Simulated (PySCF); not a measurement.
Here is a job for PySCF.
```python
from pyscf import gto, scf, dft

mol = gto.M(
    atom='''
F    -1.421542   -1.232451   -0.099672
B    -0.804228   -0.043534   -0.042937
F    -1.548446    1.071680   -0.058893
B     0.804228    0.043534    0.042937
F     1.548446   -1.071680    0.058893
F     1.421542    1.232451    0.099672
''',
    basis='def2-svp',
    charge=0,
    spin=2,
    verbose=4,
)

mf = dft.UKS(mol)
mf.xc = 'wb97m_v'
mf.kernel()
```

Question: What does this run give for the Mulliken (on the basis functions themselves) charges in atom order, dipole moment, number of basis functions, total energy?

Answer: 
| Quantity | Value |
|---|---|
| Mulliken (on the basis functions themselves) charges in atom order | F1 -0.07, B2 0.15, F3 -0.07, B4 0.15, F5 -0.07, F6 -0.07 |
| dipole moment | 0.00 D |
| number of basis functions | 84 |
| total energy | -448.6455 Eh |

These values belong to the triplet that `spin=2` sets, an excited state of B2F4, whose ground state is a closed-shell singlet. The SCF solution isn't shown to be the lowest triplet.

Question: Roughly what does it cost on one core?

Answer: about 120 core-seconds (a rough figure).
